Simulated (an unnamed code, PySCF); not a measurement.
Pulling on the Si5–H6 bond in BH5OSi (SMILES BO[SiH3]) (multiplicity 1 held, fragments rigid). Energies count from the point at 1.477 Å.
Geometry at that point (charge 0, multiplicity 1):
| atom | x (Å) | y (Å) | z (Å) |
|---|---|---|---|
| B | -0.3553 | 0.1677 | 1.7461 |
| H | -1.1220 | 0.7228 | 2.4744 |
| H | 0.5157 | -0.5422 | 2.1656 |
| O | -0.4893 | 0.3573 | 0.4177 |
| Si | 0.3307 | -0.2012 | -0.9148 |
| H | 0.8626 | 0.9682 | -1.6432 |
| H | -0.6298 | -0.9343 | -1.7642 |
| H | 1.4354 | -1.0943 | -0.4978 |

Restricted levels (R-, RO-) in cc, def2 and unpolarised 6-31G sets keep to the state of the molecule at rest. U- levels take the lowest unrestricted solution at each point, which mixes spins at long bonds. Active spaces are followed from a long bond inwards. Levels need not reach the same state.

Frozen-core correlation. Rows in 3-21G, 6-31G* carry no dispersion term and start afresh at each structure (6-31G* with six Cartesian d functions).

The values were computed with the unnamed code (Gaussian orbitals); PySCF for 3-21G rows, 6-31G* rows. Each number belongs to the level named beside it.

```json
[
 {"level": "R-HF/3-21G", "energy at R = 4.726 Å (eV)": "7.813"},
 {"level": "U-HF/6-31G*", "energy at R = 4.726 Å (eV)": "3.422"},
 {"level": "R-PBE/cc-pV(T+d)Z", "energy at R = 4.726 Å (eV)": "5.216"},
 {"level": "R-wB97X-V/cc-pV(T+d)Z", "energy at R = 4.726 Å (eV)": "6.957"},
 {"level": "R-MP2/cc-pV(T+d)Z", "energy at R = 4.726 Å (eV)": "5.699"},
 {"level": "R-SCS-MP2/cc-pV(T+d)Z", "energy at R = 4.726 Å (eV)": "5.389"},
 {"level": "R-CCSD(T)/cc-pV(T+d)Z", "energy at R = 4.726 Å (eV)": "3.728"},
 {"level": "SC-NEVPT2 on CASSCF(2,2)/cc-pV(T+d)Z", "energy at R = 4.726 Å (eV)": "4.056"},
 {"level": "FIC-NEVPT4(SD) on CASSCF(2,2)/cc-pV(T+d)Z", "energy at R = 4.726 Å (eV)": "?"}
]
```

Fill in the missing entries.


- FIC-NEVPT4(SD) on CASSCF(2,2)/cc-pV(T+d)Z, energy at R = 4.726 Å (eV): 4.205

Doubts at one or more of the structures used: a restricted determinant that unrestricted orbitals would lower (R-HF/3-21G, R-PBE/cc-pV(T+d)Z, R-wB97X-V/cc-pV(T+d)Z, R-MP2/cc-pV(T+d)Z, R-SCS-MP2/cc-pV(T+d)Z, R-CCSD(T)/cc-pV(T+d)Z); a spin-contaminated determinant (U-HF/6-31G*); other coupled-cluster roots lie near (R-CCSD(T)/cc-pV(T+d)Z); T1 above 0.05 (R-CCSD(T)/cc-pV(T+d)Z). At 4.726 Å CCSD(T) on a closed-shell reference has broken down: its 3.728 eV, below both NEVPT values, reflects a failure of the method and is not the bond's true energy.

The unnamed code is a program for electronic structure.
